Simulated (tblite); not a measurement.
C5H5ClP2S.
Z-matrix (Å and degrees, GFN2-xTB geometry), rows numbered from 1:
```
C 
S   1  1.8106
C   2  1.7623  1  102.94
C   3  1.3933  2  113.91  1  -179.95
C   4  1.3726  3  127.28  2  -179.91
P   5  1.7399  4  129.19  3    -0.03
C   6  1.7366  5  100.57  4    -0.00
Cl  7  1.7447  6  113.99  5   179.99
P   7  1.7367  6  134.41  5     0.03
H   1  1.0876  2  109.65  3   -60.82
H   1  1.0858  2  106.23  3   179.96
H   1  1.0877  2  109.69  3    60.78
H   4  1.0848  3  115.25  2     0.04
H   5  1.0834  4  116.77  3  -180.00
```

Method: GFN2-xTB as coded in tblite; computed harmonic values from a numerical Hessian at the method's own geometry, unscaled. Against measured fundamentals such values can be off by several per cent, at times by over 20. One conformer, not necessarily the lowest.

Harmonic wavenumbers (cm⁻¹): 57.7, 85.2, 117.4, 136.0, 209.7, 220.7, 268.2, 284.1, 284.5, 315.6, 371.1, 472.4, 505.1, 568.7, 688.3, 734.4, 774.7, 806.9, 823.3, 902.7, 918.8, 936.8, 954.0, 1023.4, 1183.0, 1284.4, 1312.3, 1383.4, 1427.1, 1434.3, 1471.6, 3008.8, 3011.8, 3023.3, 3042.5, 3054.6.

A = 1545, B = 590.7, C = 428.4 MHz; mass 193.928 u (most abundant isotopes); point group Cs, symmetry number 1.

Problem. Zero-point energy?

Solution. Half the sum of the wavenumbers: 18548 cm⁻¹ = 53.03 kcal/mol.

Problem. What is S at 400 K and 1 bar for an ideal gas of classical rigid rotors and harmonic oscillators?

Solution. Translation 43.18, rotation 31.96, vibration 39.06: S = 114.2 cal/(mol K).

Problem. And Cp and H(400 K) − H(0)?

Solution. Cp = 45.28 cal/(mol K), of which vibrations give 37.33 (their classical limit is 36 R = 71.5); H(400 K) − H(0) = 11.33 kcal/mol without the zero-point energy, 8.15 from vibrations.

Problem. Which modes carry the vibrational entropy at 400 K?

Solution. 57.7 cm⁻¹: 5.12; 85.2 cm⁻¹: 4.35; 117.4 cm⁻¹: 3.72; 136.0 cm⁻¹: 3.43; 209.7 cm⁻¹: 2.59; 220.7 cm⁻¹: 2.50 cal/(mol K); the other 30 give 17.37 together.

Problem. What must be added to the electronic energy to get the Gibbs energy at 400 K and 1 bar?

Solution. ZPE + [H(400 K) − H(0)] − T·S = 53.03 + 11.33 − 45.68 = 18.68 kcal/mol.

Hindered rotation and anharmonicity are outside this model. Other conformers, if any are populated, would add a mixing term that is left out.
